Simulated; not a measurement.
Valence configurations of the radon ion Rn+. Method: scalar-relativistic Kohn-Sham, BLYP, spin-polarised, spherical densities, finite nucleus; open shells are filled with parallel spins first (spin-orbit coupling, left out, can overturn this in heavy ions); Fermi nuclear charge, rms radius 5.6915 fm; computed with a radial shooting solver on a logarithmic mesh with Libxc functionals. Energies are relative to [Hg] 6p5; eigenvalues in eV for spin up.

valence                     E (eV)  moment (Bohr magnetons)    e(4f)    e(5d)    e(6p)    e(6s)
[Hg] 6p5                     0.000                        1  -225.87  -55.439  -16.039  -30.845
[Xe] 4f14 5d10 6s1.5 6p5.5   7.448                        1  -226.77  -56.276  -16.378  -31.389
[Xe] 4f14 5d10 6s1 6p6      14.943                        1  -227.65  -57.102  -16.711  -31.925
[Xe] 4f14 5d9.5 6s2 6p5.5   20.307                        1  -229.44  -58.112  -16.564  -31.868
[Xe] 4f14 5d9 6s2 6p6       41.395                        1  -233.01  -60.767  -17.074  -32.867
[Xe] 4f13.5 5d10 6s2 6p5.5  107.67                        1  -237.47  -59.067  -16.606  -31.973
[Xe] 4f13 5d10 6s2 6p6      220.39                        1  -249.21  -62.731  -17.160  -33.083

NIST lists [Hg] 6p5 as the ground configuration; this level of theory agrees among the configurations tried. The energies are those of spherical high-spin densities, not of single terms.

Run times: 7 timed runs behind this took 0.28 to 0.29 s of wall time each (median 0.29 s), on one thread (processor not recorded).
